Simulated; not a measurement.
PBE exchange is replaced step by step with exact exchange (0 % is PBE, 25 % PBE0; no dispersion term), basis def2-SVP. System: WN(NMe2)3 (C₆H₁₈N₄W). The state is a singlet with charge 0. Geometry: PBE-D4/def2-SVP.

Geometry of the singlet:

```xyz
29

W     0.123    0.168   -0.630
N     0.443    0.597   -2.233
N     1.732   -0.843   -0.062
C     1.806   -1.382    1.287
C     2.921   -1.141   -0.844
H     1.918   -2.493    1.282
H     0.891   -1.150    1.872
H     2.673   -0.964    1.853
H     2.824   -0.717   -1.860
H     3.836   -0.715   -0.367
H     3.081   -2.243   -0.932
N    -1.528   -0.929   -0.728
C    -2.106   -1.472    0.490
C    -2.288   -1.293   -1.913
H    -3.149   -1.108    0.651
H    -1.518   -1.182    1.388
H    -2.144   -2.588    0.469
H    -1.819   -0.861   -2.815
H    -2.339   -2.402   -2.035
H    -3.340   -0.923   -1.847
N    -0.112    1.901    0.307
C    -0.025    3.239   -0.256
C    -0.406    1.917    1.731
H    -0.983    3.797   -0.122
H     0.202    3.184   -1.336
H     0.774    3.836    0.245
H    -0.468    0.889    2.149
H     0.380    2.459    2.310
H    -1.382    2.417    1.946
```

In the def2 sets W takes a core potential; there is no spin–orbit coupling. The restricted singlet is unstable towards broken spin symmetry in Hartree–Fock (as tested in another run); at PBE-D4/def2-SVP, PBE with 5 % exact exchange/def2-SVP, PBE with 10 % exact exchange/def2-SVP, PBE with 15 % exact exchange/def2-SVP and others this wasn't settled.

| exact exchange (%) | HOMO (eV) | LUMO (eV) | gap (eV) |
| --- | --- | --- | --- |
| 0 | -4.71 | -0.93 | 3.78 |
| 5 | -4.94 | -0.77 | 4.17 |
| 10 | -5.18 | -0.62 | 4.56 |
| 15 | -5.42 | -0.46 | 4.96 |
| 25 | -5.91 | -0.15 | 5.76 |
| 50 | -7.17 | 0.66 | 7.83 |

Question: Fit a straight line to the column «gap (eV)» against the share of exact exchange and predict its value at 35 %.

Answer: With x = exact exchange (%) and y = gap (eV): mean x = 17.5, mean y = 5.177; Σ(x − x̄)(y − ȳ) = 132.8, Σ(x − x̄)² = 1638; slope b = 0.08107, intercept a = ȳ − b·x̄ = 3.758. The residuals of the fitted rows reach 0.02. At x = 35 the line gives 3.758 + (0.08107 × 35) = 6.60; the run gave 6.57, 0.03 less than the line.

Cost: 7 timed runs behind this (inputs of 29 atoms) took 1.9 to 3.3 s of wall time each (median 2.9 s), on one NVIDIA H100 GPU, with 2 threads of AMD EPYC 7R13. Of these: PBE-D4/def2-SVP single point, 1.9 s. Launch command: `dft run in.yaml --threads 2 --pin off --events-out ev --progress --plain --max-ram 20480MiB --backend cuda --devices 0, --max-vram 18GiB`. The hosts and some GPUs were shared with other jobs. The program was a development build.
